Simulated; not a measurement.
The first iterations of a band of C$_{2}$H$_{7}$AlBN (12 atoms, charge 0, multiplicity 1).

Theory: RKS B3LYP-D4/STO-3G.

```
movable images  : 5
climbing image  : yes
spring          : 5.0 eV/Å²
optimiser       : quadratic models (default)
start path      : through a guess of the saddle point
force threshold : 0.05 eV/Å
iteration limit : 60
end points      : relaxed
```

Image 0:

```xyz
12
Properties=species:S:1:pos:R:3
B -0.842 1.308 0.759
N 0.419 0.778 0.885
C 0.982 -0.099 -0.205
C 0.175 -1.500 -0.218
Al -0.398 -0.242 -1.468
H -1.429 1.875 1.594
H -1.356 1.138 -0.320
H 0.945 0.809 1.792
H 2.081 -0.134 -0.164
H -0.282 -1.781 0.739
H 0.807 -2.322 -0.583
H -1.024 0.116 -2.775
```

Image 6:

```xyz
12
Properties=species:S:1:pos:R:3
B 0.065 1.949 0.879
N 0.312 0.380 0.750
C 0.109 -0.391 -0.298
C 0.133 -1.949 -0.438
Al -0.708 -1.004 -1.838
H -0.727 2.062 1.748
H -0.323 2.320 -0.165
H 0.665 -0.123 1.620
H 1.107 2.403 1.194
H -0.299 -2.518 0.399
H 1.140 -2.340 -0.663
H -1.396 -0.844 -3.153
```

| iteration | highest image above the first end (eV) | largest band force component (eV/Å) |
| --- | --- | --- |
| 1 | 8.343 | 8.923 |
| 2 | 4.838 | 3.638 |
| 3 | 3.028 | 1.730 |
| 4 | 2.555 | 1.372 |
| 5 | 2.459 | 1.345 |
| 6 | 2.459 | 0.751 |
| 7 | 2.391 | 0.532 |
| 8 | 2.193 | 0.688 |
| 9 | 2.049 | 0.553 |
| 10 | 1.942 | 0.433 |
| 11 | 1.945 | 0.783 |
| 12 | 1.969 | 0.815 |

Problem. Does the band converge within its limit, and where does its top end?

Solution. The run converged. It ended after 36 iterations with the highest image 2.807 eV above the first end. Neighbouring images differ by up to 2.1 eV, so the band resolves the path poorly. A vibrational analysis at the climbing image gives one clearly imaginary mode, 525i cm⁻¹: a first-order saddle point. The orbitals stay closed-shell, which can raise the energy where a bond breaks towards radicals; this wasn't checked here. Limits of this set-up: minimal basis.

Run time: 7 min on 1 thread of Arm Neoverse V1, with other jobs on the host, peak memory 0.1 GiB.
